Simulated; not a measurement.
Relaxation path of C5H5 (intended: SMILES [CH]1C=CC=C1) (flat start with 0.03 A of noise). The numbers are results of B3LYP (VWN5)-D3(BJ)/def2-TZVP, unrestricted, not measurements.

```xyz
10

C      1.2258    -0.0300     0.0212
C      0.4076     1.2414     0.0259
C     -1.0571     0.7015     0.0148
C     -1.0226    -0.7514    -0.0130
C      0.4458    -1.2575    -0.0122
H      2.3835     0.0074    -0.0090
H      0.6737     2.2575     0.0508
H     -1.8941     1.4513    -0.0343
H     -1.8953    -1.3741     0.0060
H      0.7326    -2.2461    -0.0502
```
Charge 0, spin multiplicity 2.

Energy above the end point at the optimiser's evaluations (trial steps that it rejected included):

```
evaluation | kcal/mol
        1 | ############################## 29.08
        2 | ### 2.75
        3 |  0.29
        4 |  0.46
        5 |  0.02
        6 |  0.47
        7 |  0.00
        8 |  0.00
        9 |  0.17
       10 |  0.00
```

Distances along the way (Å):

```
evaluation  C2–C3  C1–C2  C3–C4
----------  -----  -----  -----
1            1.56   1.51   1.45
2            1.49   1.45   1.38
4            1.44   1.42   1.37
6            1.47   1.41   1.34
8            1.45   1.42   1.36
10           1.45   1.42   1.36
```

Outcome: the intended bonds are there; the planar, Jahn–Teller-distorted ring (Cs) keeps one imaginary mode, at 58i cm⁻¹, so it is not a confirmed minimum. The mode lies in the plane and shifts the long and short bonds around the ring (pseudorotation), a motion along which the surface is very flat.
